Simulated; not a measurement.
Reactions of `CC[O][In]([F])[F]`.

Program: an electronic-structure code. Geometries: PBE0-D4/def2-TZVP. ΔE: electronic, gas phase. CCSD(T)/CBS adds triple-zeta CCSD(T) − MP2 to the extrapolated MP2 energy (def2 sets, frozen cores). This one scheme is used for every species, atoms too. For atomizations the MP2-based limit and the directly extrapolated one differ by several kJ/mol either way, and by 10 to 25 for some Ge, Se and Sn compounds, so smaller differences from it don't rank the levels. DFT in def2-TZVPP. B3LYP here is the variant with VWN-RPA as its local correlation; programs differ in this. No spin–orbit coupling; open shells (•) take unrestricted orbitals. Spin–orbit coupling would lower the free atoms: a little for C, F, O; strongly for In. Elements past krypton have def2 core potentials. For In outer-core shells are correlated without core-valence functions, so the limit isn't a true one: a few kJ/mol of doubt a bond, and 10 to 20 or more in all where bonds break to atoms. Each species was taken in one conformer, which may not be the lowest. Close contacts that the SMILES don't draw, and that count in the energies: F···In 2.52 Å in `[F][In]([F])[O]CC(F)(F)F`.

```tsv
reaction	CCSD(T)/CBS(def2) (kJ/mol)
`CC[O][In]([F])[F]` + `FC(F)F` → `[F][In]([F])[O]CC(F)(F)F` + CH₄	-34
`CC[O][In]([F])[F]` + `O=C(O)C(F)(F)F` → `COC(=O)C(F)(F)F` + `C[O][In]([F])[F]`	58
`CC[O][In]([F])[F]` → `[F][InH][F]` + `CC=O`	92
`CC[O][In]([F])[F]` → 2 C• + 2 F• + 5 H• + In• + O•	?
`CC[O][In]([F])[F]` + CH₃OH → `C[O][In]([F])[F]` + `CCO`	9
`CC[O][In]([F])[F]` + CH₃SH → `C[S][In]([F])[F]` + `CCO`	-66
`CC[O][In]([F])[F]` + `C[SiH2]N` → `[NH2][In]([F])[F]` + `CCO[SiH2]C`	?
```

**Question.** Fill in the missing values. (An estimate is asked.)

**Answer.** The calculation gave: `CC[O][In]([F])[F]` → 2 C• + 2 F• + 5 H• + In• + O•: +4030.9 kJ/mol; `CC[O][In]([F])[F]` + `C[SiH2]N` → `[NH2][In]([F])[F]` + `CCO[SiH2]C`: -40.5 kJ/mol.

Largest T1 diagnostic: 0.017, for `C[O][In]([F])[F]`.

Wall times of runs on species here (4 to 15 atoms): PBE0-D4/def2-TZVPP single point (16 runs), 0.25 to 6.5 s each on 2 to 4 threads, plus one NVIDIA H100 GPU for 3 of the runs; PBE0-D4/def2-TZVP vibrational analysis (15 runs), 1.7 s to 3.6 min each on 2 to 4 threads, plus one NVIDIA H100 GPU for 2 of the runs. They ran on various AMD EPYC, Arm Neoverse and Intel Xeon processors (where recorded). Some hosts and some GPUs were shared, so the times are rough. The program was a development build.
